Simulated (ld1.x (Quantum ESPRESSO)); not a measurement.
Results of a calculation; reference values are marked as such.
**Pseudopotentials across the periodic table**

Generated with ld1.x 7.5 (TM, RRKJ, ultrasoft, PAW), atompaw 4.2 or ONCVPSP 4.0.1. The cutoff is in Ry: for ld1.x and atompaw files where the sum of valence levels is converged to 10 mRy in a Bessel basis, for ONCV files where the hardest occupied wave has 1 mHa per electron of residual kinetic energy. The error is the largest all-electron minus pseudo excitation energy over each file’s own test configurations (ionisations up to +4, promotions, holes and added fractions of an electron), all of which were solved. The labels leave out finer settings (local radius, basis sizes, second energies), which also bear on the numbers. Spin-polarised tests are not counted. The rows are a selection from randomly drawn settings: files with unsolved tests, undetermined cutoffs or missed reference levels are left out.

| element | potential | cutoff (Ry) | largest error (meV) | bound ghosts |
| --- | --- | --- | --- | --- |
| P | TM, PBE, scalar-relativistic, rc 1.45/2.02/1.40 (spd), local s, core correction yes, reference 3s2 3p3 | 21 | +73 | none |
| K | TM, PBE, scalar-relativistic, rc 2.90/3.30/2.60 (spd), local smoothed, core correction no, reference 4s1 4p0 | 6 | +71 | none |
| Mn | ultrasoft, LDA (PZ), scalar-relativistic, rc 3.60/2.80/1.70 (spd), local smoothed, core correction yes, reference 3d5 4s1.75 4p0.25 | 35 | -303 | none |
| Sb | TM, PBE, scalar-relativistic, rc 1.50/1.80/1.50 (spd), local smoothed, core correction no, reference 4d10 5s2 5p3 | 90 | +41 | none |
| Te | TM, PBE, fully relativistic, rc 1.35/1.60/1.40 (spd), local smoothed, core correction yes, reference 4d10 5s2 5p2 | 110 | +34 | none |
| Hf | TM, LDA (PZ), fully relativistic, rc 2.25/3.45/2.75 (spd), local p, core correction yes, reference 5d2 6s1.5 6p0 | 21 | -106 | none |
| W | PAW, PBEsol, scalar-relativistic, rc 1.55/1.95/1.75 (spd), local smoothed, core correction yes, reference 5s2 5p6 5d5 6s1 6p0 | 35 | -202 | none |
| W | TM, PBE, non-relativistic, rc 2.45/3.15/2.05 (spd), local s, core correction yes, reference 5d4 6s0 6p0 | 30 | -967 | none |
| Np | RRKJ, PBE, non-relativistic, rc 4.00/3.20/2.80/0.95 (spdf), local s, core correction no, reference 5f4 6p6 6d1.5 7s1.5 7p0 | 160 | -576 | none |

Problem. Fill in the row for Be: RRKJ, Wu–Cohen, scalar-relativistic, rc 0.50/1.80/1.95 (spd), local s, core correction no, reference 1s2 2s0 2p0.

Solution. cutoff 300 Ry, largest error -61 meV, bound ghosts: none.

Timing: 10 timed runs behind this took 0.66 to 5.1 s of wall time each (median 1.7 s), on one thread (processor not recorded).
